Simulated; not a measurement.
Task: The mendelevium ion Md2+, 99 electrons, occupied as [Rn] 5f12 7p1 (not the ground configuration). Method: Dirac Kohn-Sham, Wu-Cohen GGA, spin-unpolarised, spherical densities, finite nucleus; open shells fill j = l - 1/2 first; Fermi nuclear charge, rms radius 5.89 fm (estimated from 0.836 A^(1/3) + 0.57 fm); computed with a radial shooting solver on a logarithmic mesh with Libxc functionals. Some entries of the table are withheld. Estimate them.

orbital  occ.  eigenvalue (eV)  <r> (bohr)
1s1/2       2        -145775.8     0.01182
2s1/2       2        -28260.58     0.04866
2p1/2       2        -27390.79     0.03877
2p3/2       4        -21232.27     0.05031
3s1/2       2        -7354.019      0.1274
3p1/2       2        -6944.647      0.1188
3p3/2       4        -5491.454      0.1394
3d3/2       4        -4845.712      0.1196
3d5/2       6        -4568.688      0.1255
4s1/2       2        -1985.510      0.2746
4p1/2       2        -1793.381      0.2712
4p3/2       4        -1397.100      0.3104
4d3/2       4        -1093.573      0.3037
4d5/2       6        -1023.633      0.3148
4f5/2       6        -623.6137      0.2971
4f7/2       8        -604.0689      0.3024
5s1/2       2        -474.3932      0.5566
5p1/2       2        -394.2299      0.5722
5p3/2       4        -290.5221      0.6542
5d3/2       4        -173.0622      0.7130
5d5/2       6        -157.7524      0.7408
6s1/2       2         -83.1359         (1)
6p1/2       2              (2)       1.349
6p3/2       4              (3)       1.608
5f5/2       6         -28.7094       1.024
5f7/2       6         -26.4477       1.057
7p1/2       1         -13.4787       3.614
7p3/2       0         -11.4472       4.158

Result: 
(1) 6s1/2 <r> (bohr): 1.220
(2) 6p1/2 eigenvalue (eV): -58.8128
(3) 6p3/2 eigenvalue (eV): -42.2664

Timing: the run behind this took 0.26 s on one thread (processor not recorded).
